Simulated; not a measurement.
Reactions of CH4F2GeO, SMILES `O[CH](F)[GeH2][F]`.

Program: an electronic-structure code. Geometries: PBE0-D4/def2-TZVP. ΔE: electronic, gas phase. CCSD(T)/CBS adds triple-zeta CCSD(T) − MP2 to the extrapolated MP2 energy (def2 sets, frozen cores). This one scheme is used for every species. def2 core potentials past Kr. For Ge, Te outer-core shells are correlated without core-valence functions, which leaves a few kJ/mol of doubt a bond. Scalar relativity is left out up to krypton. One conformer a species, not always the lowest.

```tsv
reaction	CCSD/CBS(def2) (kJ/mol)
`O[CH](F)[GeH2][F]` + `C1=CC1` → `[F][GeH2][C]1=CC1` + `OCF`	-51
`O[CH](F)[GeH2][F]` + `[OH][GeH3]` → `OC(F)[O][GeH3]` + `[F][GeH3]`	-21
`O[CH](F)[GeH2][F]` + `[CH3][Zn][TeH]` → `[CH3][Zn][Te][GeH2][F]` + `OCF`	-124
`O[CH](F)[GeH2][F]` + `OC(F)(F)F` → `[F][GeH2][O]C(F)(F)F` + `OCF`	-78
`O[CH](F)[GeH2][F]` + SiH₄ → `[F][GeH2][SiH3]` + `OCF`	-48
`O[CH](F)[GeH2][F]` + H–F → `[F][GeH2][F]` + `OCF`	-103
`O[CH](F)[GeH2][F]` + `O[SiH2]O` → `O[SiH2]OC(O)F` + `[F][GeH3]`	-9
```

Question: Give the CCSD(T)/CBS values in the same order. (An estimate is asked.)

Answer: the program gave: -51, -21, -126, -77, -47, -100, -8 kJ/mol.

Largest T1 diagnostic: 0.013, for `[CH3][Zn][TeH]`.

Wall-clock times of runs on species here: PBE0-D4/def2-TZVP vibrational analysis (13 runs), 1.2 s to 3.6 min each. They ran on 2 to 4 threads of various AMD EPYC, Arm Neoverse and Intel Xeon processors (where recorded), plus one NVIDIA H100 GPU for one of the runs. Some shared hosts and GPUs; development build.
